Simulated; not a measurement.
Species: Md72+. Configuration: [Ar] 3d10 4s1. Method: non-relativistic Kohn-Sham, PBE, spin-polarised, spherical densities, point nucleus; open shells are filled with parallel spins first (spin-orbit coupling, left out, can overturn this in heavy ions); relativity is left out, which matters for an element this heavy; computed with a radial shooting solver on a logarithmic mesh with Libxc functionals.

Radial electron density D(r) = 4 pi r^2 rho(r):

```
   r/bohr * D(r) (the largest magnitude, 183, reaches the edge; | marks zero)
 0.001013 | *
 0.001287 |   *
 0.001624 |    *
 0.002064 |       *
 0.002624 |          *
 0.003309 |               *
 0.004207 |                    *
 0.005348 |                          *
 0.006744 |                                *
 0.008573 |                                    *
  0.01081 |                                      *
  0.01374 |                                     *
  0.01747 |                                   *
  0.02204 |                                    *
  0.02801 |                                         *
  0.03561 |                                                 *
  0.04491 |                                                      *
  0.05709 |                                                  *
  0.07258 |                                            *
  0.09153 |                                            *
   0.1164 |                                               *
   0.1479 |                                      *
   0.1865 |                   *
   0.2371 |      *
   0.3015 | *
   0.3802 |*
   0.4833 *
   0.6144 *
   0.7748 *
```

D(r) has 3 maxima, at r = 0.0112, 0.0456, 0.114 bohr, and minima at 0.0194, 0.0805 bohr, inside which lie 1.94, 11.66 electrons.

The run behind this took 0.11 s of wall time on one thread (processor not recorded).
